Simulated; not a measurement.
Exchange energies: the exact (Fock) value of the Kohn-Sham orbitals and density-functional approximations, in hartree. Species: Ra+ [Rn] 7s1; Al3+ [Ne]; Po4+ [Hg]. Method: non-relativistic Kohn-Sham, PBE, spin-polarised, spherical densities, point nucleus; computed with a radial shooting solver on a logarithmic mesh with Libxc functionals. Every spin shell is full or empty, so the densities are truly spherical. Functionals are evaluated on that one density, not self-consistently.

| functional | Ra+ | Al3+ | Po4+ |
|---|---|---|---|
| exact | -401.218 | -17.4057 | -372.051 |
| LDA | -386.42 | -15.904 | -358.11 |
| PBE | -399.70 | -17.294 | -370.71 |
| PBEsol | -394.11 | -16.752 | -365.41 |
| revPBE | -400.01 | -17.387 | -371.02 |
| RPBE | -400.13 | -17.413 | -371.14 |
| PW86 | -399.37 | -17.492 | -370.47 |
| OPTX | -409.05 | -17.406 | -379.25 |
| AM05 | -387.13 | -16.120 | -358.83 |
| SOGGA | -394.08 | -16.741 | -365.39 |
| G96 | -402.93 | -17.423 | -373.71 |
| revTPSS | -397.46 | -17.349 | -368.64 |
| r2SCAN | -400.27 | -17.429 | -371.30 |

Run times: 3 timed runs behind this took 0.11 to 0.35 s of wall time each, on one thread (processor not recorded).
